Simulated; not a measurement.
A set of 12 reactions (ligand exchange), with CCSD(T)/CBS values in kJ/mol:

| reaction | ΔE |
| --- | --- |
| `B/N=C(/O)[SiH3]` + `OC(F)F` → `FC(F)O[SiH3]` + `BN=CO` | -88.0 |
| `FB[SiH3]` + `NC(N)S` → `NC(S)N[SiH3]` + `BF` | -76.6 |
| `F[SiH2]P[SiH3]` + `CC[SiH2]O` → `CC[SiH2]O[SiH3]` + `F[SiH2]P` | -77.8 |
| `BCBC` + `[BH2][AlH][OH]` → `B[O][AlH][BH2]` + `CBC` | -123.0 |
| `F[SiH2]P[SiH3]` + `O[SiH2][SiH2]O` → `O[SiH2][SiH2]O[SiH3]` + `F[SiH2]P` | -74.0 |
| `BC(=N)CF` + H₂Se → `B[SeH]` + `N=CCF` | -103.2 |
| `[BH2][AlH][OH]` + `CC(O)F` → `BOC(C)F` + `[OH][AlH2]` | -167.4 |
| `C/C(Cl)=[CH]\[AlH2]` + `C[SiH2]BN` → `C[SiH2]B[NH][AlH2]` + `C=C(C)Cl` | -55.5 |
| `C[C@H]1O[C@@H]1[SbH2]` + `CC(=N)O` → `C/C(O)=[N]\[SbH2]` + `CC1CO1` | -8.1 |
| `B[CH2][AlH][OH]` + `N[SiH3]` → `[OH][AlH][NH][SiH3]` + `BC` | -65.8 |
| `N[Si](N)(O)Cl` + H–F → `N[Si](O)(F)Cl` + NH₃ | -77.8 |
| `[SiH3]O[CH2][ZnH]` + `C=C(N)Br` → `C=C(Br)N[SiH3]` + `O[CH2][ZnH]` | 45.0 |

Computed with an electronic-structure code on PBE0-D4/def2-TZVP structures; ΔE is electronic, products minus reactants. CBS: MP2 limit from def2 TZ/QZ plus the TZ coupled-cluster correction, frozen cores. This one scheme is used for every species. Double bonds are as drawn, so ΔE can hold a change between cis and trans. Functionals use def2-TZVPP. B3LYP here is the variant with VWN-RPA as its local correlation; programs differ in this. Elements past krypton have def2 core potentials. For Br, Sb, Se outer-core shells are correlated without core-valence functions, which leaves a few kJ/mol of doubt a bond. Scalar relativity is left out up to krypton. Each species was taken in one conformer, which may not be the lowest.

Question: Give the mean, mean absolute and largest difference (level minus CCSD(T)/CBS, kJ/mol) for: r2SCAN-D4, PBE0-D4, B3LYP-D4, ωB97X-V, ωB97M-V, B2PLYP, PBE0, B3LYP, HF/def2-TZVPP, CCSD(T)/def2-TZVPP, HF/def2-QZVPP, MP2/def2-QZVPP, SCS-MP2/def2-QZVPP, MP2/CBS(def2). (Estimate.)

Answer: The calculation gave: 
```csv
level,mean,mean absolute,largest
r2SCAN-D4,1.2,3.7,7.2
PBE0-D4,5.6,6.3,13.9
B3LYP-D4,-1.9,3.3,-8.7
ωB97X-V,0.4,2.0,5.9
ωB97M-V,-0.1,2.0,-5.5
B2PLYP,-2.7,4.1,-8.4
PBE0,5.8,6.6,16.3
B3LYP,-1.6,5.0,-11.6
HF/def2-TZVPP,-10.1,14.5,-28.3
CCSD(T)/def2-TZVPP,-0.5,1.3,-2.2
HF/def2-QZVPP,-11.1,15.7,-30.8
MP2/def2-QZVPP,-2.2,2.9,-11.9
SCS-MP2/def2-QZVPP,-4.1,5.0,-10.2
MP2/CBS(def2),-1.6,2.9,-11.8
```

The largest T1 diagnostic in the set is 0.015, for `BN=CO` (customary mark 0.02).

CCSD(T)/CBS is a level of theory with its own doubt, and the functionals carry their triple-zeta basis error, so these figures describe this set and don't rank the functionals.

Wall times of runs on species here (2 to 15 atoms): PBE0-D4/def2-TZVPP single point (45 runs), 0.15 to 10 s each on 2 to 4 threads, plus one NVIDIA H100 GPU for one of the runs; wB97X-V/def2-TZVPP single point (45 runs), 0.4 to 18 s each on 2 to 4 threads, plus one NVIDIA H100 GPU for one of the runs; MP2/def2-QZVPP single point (35 runs), 4.4 to 53 s each on 2 to 4 threads, plus one NVIDIA H100 GPU for one of the runs; PBE0-D4/def2-TZVP vibrational analysis (39 runs), 1.2 s to 7.9 min each on 2 to 4 threads. They ran on various AMD EPYC, Arm Neoverse and Intel Xeon processors (where recorded). Some hosts and some GPUs were shared, and the program was a development build.
